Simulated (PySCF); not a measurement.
A side-by-side comparison of computed properties.

First species: C6H13OPSi.
InChI=1S/C6H13OPSi/c1-2-8(7,5-9)6-3-4-6/h2,6H,1,3-5H2,9H3/t8-/m0/s1

Second species: C3H8S.
SMILES: `CC(C)S`

Levels: PBE0/pcSseg-1 for dipole moment, HOMO energy, LUMO energy and HOMO–LUMO gap; GFN2-xTB for rotational constant A and rotational constant C. Geometries: GFN2-xTB. Each species is one conformer at its optimised geometry, gas phase, non-relativistic unless stated. Electronic properties by PySCF.

The conformers computed, where there is a choice (atom-mapped SMILES and torsion angles):
- `[CH2:1]=[CH:2][P@:3](=[O:4])([CH2:5][SiH3:6])[CH:7]1[CH2:8][CH2:9]1`: C1–C2–P3–O4 -2°, C2–P3–C5–Si6 73°, C2–P3–C7–C8 -93°
- `[CH3:1][CH:2]([CH3:3])[SH:4]`: H–S4–C2–C1 -62°

Values for the first species:

```
Dipole moment         : 3.50 D
HOMO energy           : -7.71 eV
LUMO energy           : -0.55 eV
HOMO–LUMO gap         : 7.16 eV
Rotational constant A : 1.728 GHz
Rotational constant C : 0.679 GHz
```

(1) Estimate the same properties for the second species, and the change in each.

## Answers

(1) 
```
             property      first     second  second less first
        dipole moment     3.50 D     1.84 D            -1.66 D
          HOMO energy   -7.71 eV   -6.72 eV           +0.99 eV
          LUMO energy   -0.55 eV    0.70 eV           +1.25 eV
        HOMO–LUMO gap    7.16 eV    7.42 eV           +0.26 eV
rotational constant A  1.728 GHz  7.923 GHz         +6.195 GHz
rotational constant C  0.679 GHz  3.201 GHz         +2.522 GHz
```

On the first: A dipole of 3.50 D is allowed in C1, and pure rotational transitions are dipole-allowed. The dipole equals about 11.7 × 10⁻³⁰ C·m (1 D = 3.33564 × 10⁻³⁰ C·m).

On the second: A dipole of 1.84 D is allowed in Cs, and pure rotational transitions are dipole-allowed. In atomic units the dipole is 0.72 e·bohr (1 au = 2.5417 D).

Timing: of two timed runs behind this (PBE0/pcSseg-1 NMR shielding; inputs of 12 to 22 atoms), the shorter took 16 s of wall time and the longer 44 s, on one thread of Arm Neoverse V2 (where recorded). Some hosts were shared, so the times are rough.
